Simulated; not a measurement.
Molecular dynamics of C₃H₅FO₃

The input (input.yaml):

```yaml
crystal:
  periodic: [false, false, false]
  atoms:
    - { symbol: O, position_ang: [-0.543994, -2.018123, -0.135399] }
    - { symbol: C, position_ang: [0.305842, -1.264973, 0.819343] }
    - { symbol: C, position_ang: [0.039256, 0.297579, 0.632539] }
    - { symbol: F, position_ang: [-0.294322, 0.861003, 1.855633] }
    - { symbol: O, position_ang: [1.119264, 1.018448, -0.109996] }
    - { symbol: C, position_ang: [0.092969, 1.479244, -1.046844] }
    - { symbol: O, position_ang: [-0.96131, 0.543056, -0.528028] }
    - { symbol: H, position_ang: [-0.780248, -1.217837, -0.771736] }
    - { symbol: H, position_ang: [1.384345, -1.461584, 0.66909] }
    - { symbol: H, position_ang: [0.043838, -1.55266, 1.874945] }
    - { symbol: H, position_ang: [-0.224328, 2.548043, -0.907425] }
    - { symbol: H, position_ang: [0.28831, 1.301104, -2.149975] }
basis:
  gaussian: { orbitals: STO-3G }
hamiltonian:
  xc: pbe
md:
  timestep: 0.5
  n_steps: 166
  ensemble: nve
  temperature: 300.0
  initial_velocities: maxwell_boltzmann
  seed: 513074
```

Command:

```bash
$ dft run input.yaml --threads 1 --pin off --max-ram 2048MiB --backend cpu --events-out ev --progress --plain --runs-dir out
```

It goes on from the last frame of an earlier run, with new velocities.

Output, in part (one step line in 3, the closing report, with atoms numbered from 0):

```
md step     0: t =     0.00 fs  T =   300.0 K  F+E_penalty+E_count = -11873.40864911 eV  E_kin = 0.387780 eV  conserved = -11873.02086911 eV  (25 SCF iters)
md step     3: t =     1.50 fs  T =   272.1 K  F+E_penalty+E_count = -11873.37155545 eV  E_kin = 0.351735 eV  conserved = -11873.01982041 eV  (29 SCF iters)
md step     6: t =     3.00 fs  T =   237.1 K  F+E_penalty+E_count = -11873.32572315 eV  E_kin = 0.306462 eV  conserved = -11873.01926087 eV  (29 SCF iters)
md step     9: t =     4.50 fs  T =   247.5 K  F+E_penalty+E_count = -11873.34010887 eV  E_kin = 0.319964 eV  conserved = -11873.02014525 eV  (29 SCF iters)
md step    12: t =     6.00 fs  T =   228.4 K  F+E_penalty+E_count = -11873.31529577 eV  E_kin = 0.295204 eV  conserved = -11873.02009165 eV  (29 SCF iters)
md step    15: t =     7.50 fs  T =   182.5 K  F+E_penalty+E_count = -11873.25509715 eV  E_kin = 0.235863 eV  conserved = -11873.01923378 eV  (29 SCF iters)
md step    18: t =     9.00 fs  T =   188.3 K  F+E_penalty+E_count = -11873.26283252 eV  E_kin = 0.243450 eV  conserved = -11873.01938226 eV  (30 SCF iters)
md step    21: t =    10.50 fs  T =   225.1 K  F+E_penalty+E_count = -11873.31161686 eV  E_kin = 0.290944 eV  conserved = -11873.02067245 eV  (30 SCF iters)
md step    24: t =    12.00 fs  T =   197.6 K  F+E_penalty+E_count = -11873.27494467 eV  E_kin = 0.255469 eV  conserved = -11873.01947571 eV  (30 SCF iters)
md step    27: t =    13.50 fs  T =   193.9 K  F+E_penalty+E_count = -11873.26991939 eV  E_kin = 0.250592 eV  conserved = -11873.01932789 eV  (29 SCF iters)
md step    30: t =    15.00 fs  T =   233.4 K  F+E_penalty+E_count = -11873.32200010 eV  E_kin = 0.301752 eV  conserved = -11873.02024799 eV  (29 SCF iters)
md step    33: t =    16.50 fs  T =   233.6 K  F+E_penalty+E_count = -11873.32207153 eV  E_kin = 0.301953 eV  conserved = -11873.02011862 eV  (29 SCF iters)
md step    36: t =    18.00 fs  T =   204.4 K  F+E_penalty+E_count = -11873.28357031 eV  E_kin = 0.264215 eV  conserved = -11873.01935556 eV  (26 SCF iters)
md step    39: t =    19.50 fs  T =   212.3 K  F+E_penalty+E_count = -11873.29425195 eV  E_kin = 0.274407 eV  conserved = -11873.01984505 eV  (29 SCF iters)
md step    42: t =    21.00 fs  T =   211.5 K  F+E_penalty+E_count = -11873.29410980 eV  E_kin = 0.273412 eV  conserved = -11873.02069815 eV  (27 SCF iters)
md step    45: t =    22.50 fs  T =   148.0 K  F+E_penalty+E_count = -11873.21056311 eV  E_kin = 0.191330 eV  conserved = -11873.01923335 eV  (27 SCF iters)
md step    48: t =    24.00 fs  T =   130.8 K  F+E_penalty+E_count = -11873.18860038 eV  E_kin = 0.169042 eV  conserved = -11873.01955824 eV  (29 SCF iters)
md step    51: t =    25.50 fs  T =   148.1 K  F+E_penalty+E_count = -11873.21136891 eV  E_kin = 0.191381 eV  conserved = -11873.01998826 eV  (28 SCF iters)
md step    54: t =    27.00 fs  T =   150.8 K  F+E_penalty+E_count = -11873.21472344 eV  E_kin = 0.194897 eV  conserved = -11873.01982600 eV  (28 SCF iters)
md step    57: t =    28.50 fs  T =   155.4 K  F+E_penalty+E_count = -11873.22026571 eV  E_kin = 0.200912 eV  conserved = -11873.01935346 eV  (27 SCF iters)
md step    60: t =    30.00 fs  T =   198.3 K  F+E_penalty+E_count = -11873.27645500 eV  E_kin = 0.256361 eV  conserved = -11873.02009367 eV  (27 SCF iters)
md step    63: t =    31.50 fs  T =   218.2 K  F+E_penalty+E_count = -11873.30240754 eV  E_kin = 0.282028 eV  conserved = -11873.02037965 eV  (28 SCF iters)
md step    66: t =    33.00 fs  T =   196.8 K  F+E_penalty+E_count = -11873.27384449 eV  E_kin = 0.254382 eV  conserved = -11873.01946206 eV  (29 SCF iters)
md step    69: t =    34.50 fs  T =   201.4 K  F+E_penalty+E_count = -11873.28028711 eV  E_kin = 0.260383 eV  conserved = -11873.01990404 eV  (29 SCF iters)
md step    72: t =    36.00 fs  T =   202.7 K  F+E_penalty+E_count = -11873.28194001 eV  E_kin = 0.261979 eV  conserved = -11873.01996140 eV  (29 SCF iters)
md step    75: t =    37.50 fs  T =   186.4 K  F+E_penalty+E_count = -11873.26068792 eV  E_kin = 0.240983 eV  conserved = -11873.01970501 eV  (30 SCF iters)
md step    78: t =    39.00 fs  T =   181.9 K  F+E_penalty+E_count = -11873.25444987 eV  E_kin = 0.235137 eV  conserved = -11873.01931266 eV  (29 SCF iters)
md step    81: t =    40.50 fs  T =   216.5 K  F+E_penalty+E_count = -11873.29995779 eV  E_kin = 0.279851 eV  conserved = -11873.02010725 eV  (29 SCF iters)
md step    84: t =    42.00 fs  T =   230.8 K  F+E_penalty+E_count = -11873.31824694 eV  E_kin = 0.298299 eV  conserved = -11873.01994807 eV  (29 SCF iters)
md step    87: t =    43.50 fs  T =   236.1 K  F+E_penalty+E_count = -11873.32458322 eV  E_kin = 0.305152 eV  conserved = -11873.01943102 eV  (29 SCF iters)
md step    90: t =    45.00 fs  T =   272.7 K  F+E_penalty+E_count = -11873.37248348 eV  E_kin = 0.352534 eV  conserved = -11873.01994980 eV  (29 SCF iters)
md step    93: t =    46.50 fs  T =   297.4 K  F+E_penalty+E_count = -11873.40442520 eV  E_kin = 0.384361 eV  conserved = -11873.02006394 eV  (28 SCF iters)
md step    96: t =    48.00 fs  T =   293.8 K  F+E_penalty+E_count = -11873.39952490 eV  E_kin = 0.379748 eV  conserved = -11873.01977720 eV  (29 SCF iters)
md step    99: t =    49.50 fs  T =   291.6 K  F+E_penalty+E_count = -11873.39649144 eV  E_kin = 0.376927 eV  conserved = -11873.01956472 eV  (29 SCF iters)
md step   102: t =    51.00 fs  T =   301.5 K  F+E_penalty+E_count = -11873.41022889 eV  E_kin = 0.389766 eV  conserved = -11873.02046311 eV  (29 SCF iters)
md step   105: t =    52.50 fs  T =   260.4 K  F+E_penalty+E_count = -11873.35649586 eV  E_kin = 0.336607 eV  conserved = -11873.01988926 eV  (30 SCF iters)
md step   108: t =    54.00 fs  T =   215.3 K  F+E_penalty+E_count = -11873.29766195 eV  E_kin = 0.278272 eV  conserved = -11873.01939018 eV  (30 SCF iters)
md step   111: t =    55.50 fs  T =   212.5 K  F+E_penalty+E_count = -11873.29456868 eV  E_kin = 0.274722 eV  conserved = -11873.01984661 eV  (30 SCF iters)
md step   114: t =    57.00 fs  T =   213.3 K  F+E_penalty+E_count = -11873.29547081 eV  E_kin = 0.275681 eV  conserved = -11873.01979025 eV  (29 SCF iters)
md step   117: t =    58.50 fs  T =   216.2 K  F+E_penalty+E_count = -11873.29903961 eV  E_kin = 0.279497 eV  conserved = -11873.01954304 eV  (29 SCF iters)
md step   120: t =    60.00 fs  T =   244.7 K  F+E_penalty+E_count = -11873.33592070 eV  E_kin = 0.316263 eV  conserved = -11873.01965803 eV  (29 SCF iters)
md step   123: t =    61.50 fs  T =   280.9 K  F+E_penalty+E_count = -11873.38355343 eV  E_kin = 0.363096 eV  conserved = -11873.02045785 eV  (29 SCF iters)
md step   126: t =    63.00 fs  T =   268.5 K  F+E_penalty+E_count = -11873.36685313 eV  E_kin = 0.347040 eV  conserved = -11873.01981265 eV  (29 SCF iters)
md step   129: t =    64.50 fs  T =   250.7 K  F+E_penalty+E_count = -11873.34394807 eV  E_kin = 0.324109 eV  conserved = -11873.01983909 eV  (29 SCF iters)
md step   132: t =    66.00 fs  T =   236.0 K  F+E_penalty+E_count = -11873.32490074 eV  E_kin = 0.305014 eV  conserved = -11873.01988684 eV  (28 SCF iters)
md step   135: t =    67.50 fs  T =   213.4 K  F+E_penalty+E_count = -11873.29565334 eV  E_kin = 0.275880 eV  conserved = -11873.01977309 eV  (28 SCF iters)
md step   138: t =    69.00 fs  T =   194.0 K  F+E_penalty+E_count = -11873.27029286 eV  E_kin = 0.250739 eV  conserved = -11873.01955423 eV  (29 SCF iters)
md step   141: t =    70.50 fs  T =   199.9 K  F+E_penalty+E_count = -11873.27793982 eV  E_kin = 0.258398 eV  conserved = -11873.01954217 eV  (28 SCF iters)
md step   144: t =    72.00 fs  T =   227.1 K  F+E_penalty+E_count = -11873.31361011 eV  E_kin = 0.293502 eV  conserved = -11873.02010804 eV  (30 SCF iters)
md step   147: t =    73.50 fs  T =   238.0 K  F+E_penalty+E_count = -11873.32724308 eV  E_kin = 0.307641 eV  conserved = -11873.01960172 eV  (30 SCF iters)
md step   150: t =    75.00 fs  T =   265.1 K  F+E_penalty+E_count = -11873.36243796 eV  E_kin = 0.342673 eV  conserved = -11873.01976453 eV  (30 SCF iters)
md step   153: t =    76.50 fs  T =   300.7 K  F+E_penalty+E_count = -11873.40865950 eV  E_kin = 0.388697 eV  conserved = -11873.01996270 eV  (27 SCF iters)
md step   156: t =    78.00 fs  T =   318.6 K  F+E_penalty+E_count = -11873.43177639 eV  E_kin = 0.411773 eV  conserved = -11873.02000313 eV  (29 SCF iters)
md step   159: t =    79.50 fs  T =   315.3 K  F+E_penalty+E_count = -11873.42731754 eV  E_kin = 0.407581 eV  conserved = -11873.01973683 eV  (29 SCF iters)
md step   162: t =    81.00 fs  T =   312.1 K  F+E_penalty+E_count = -11873.42336138 eV  E_kin = 0.403468 eV  conserved = -11873.01989289 eV  (29 SCF iters)
md step   165: t =    82.50 fs  T =   293.6 K  F+E_penalty+E_count = -11873.39970249 eV  E_kin = 0.379456 eV  conserved = -11873.02024641 eV  (29 SCF iters)
md step   166: t =    83.00 fs  T =   277.6 K  F+E_penalty+E_count = -11873.37885013 eV  E_kin = 0.358863 eV  conserved = -11873.01998759 eV  (27 SCF iters)
Total energy: -11873.37887078 eV, -436.3386254357 hartree
Atom 0 at    -0.261684    -1.881236    -0.397961 Å, force     0.746764    -0.766873     0.731035 eV/Å
Atom 1 at     0.126664    -1.269282     0.870964 Å, force    -1.009857    -0.139650     0.462976 eV/Å
Atom 2 at    -0.034782     0.342481     0.714981 Å, force     2.066786    -1.318576    -0.273922 eV/Å
Atom 3 at    -0.212369     0.962675     1.924188 Å, force    -0.220877     0.511823     0.120364 eV/Å
Atom 4 at     1.122308     0.908089    -0.148474 Å, force    -0.931146    -0.127066     0.799106 eV/Å
Atom 5 at     0.064724     1.251633    -1.127378 Å, force    -0.573526    -0.228958    -0.199463 eV/Å
Atom 6 at    -1.078903     0.580136    -0.354108 Å, force     0.654262     0.768176    -0.491321 eV/Å
Atom 7 at    -0.876951    -1.115880    -0.683112 Å, force    -1.018113     1.060100    -0.737028 eV/Å
Atom 8 at     1.155665    -1.600260     1.139396 Å, force     0.166490     0.305431     0.108122 eV/Å
Atom 9 at    -0.568198    -1.523147     1.749263 Å, force     0.403439    -0.151771    -0.464085 eV/Å
Atom 10 at    -0.038671     2.359268    -1.257551 Å, force    -0.404240     0.328818     0.084419 eV/Å
Atom 11 at     0.186548     0.799667    -2.145385 Å, force     0.120017    -0.241452    -0.140201 eV/Å
Dipole moment:    -0.087082     0.338132     0.001384 e Å
```

The run went to its last step. The conserved energy stayed within 0.15 meV per atom of its start (net change 0.073 meV per atom), so the integration is sound. A run of 0.083 ps of so small a system gives no equilibrium averages. Limits of this set-up: minimal basis.

The same pairs are bonded in the first frame and the last. Pairs count as bonded within 1.25 times the sum of covalent radii (0.12 Å more for H–H).

Last frame:

```xyz
12
Properties=species:S:1:pos:R:3
O -0.262 -1.881 -0.398
C 0.127 -1.269 0.871
C -0.035 0.343 0.715
F -0.212 0.963 1.924
O 1.122 0.908 -0.148
C 0.065 1.252 -1.127
O -1.079 0.580 -0.354
H -0.877 -1.116 -0.683
H 1.156 -1.600 1.139
H -0.568 -1.523 1.749
H -0.039 2.359 -1.258
H 0.186 0.800 -2.145
```

Time of the run: 14 min on 1 thread of Arm Neoverse N1 (shared host), peak memory 0.11 GiB.
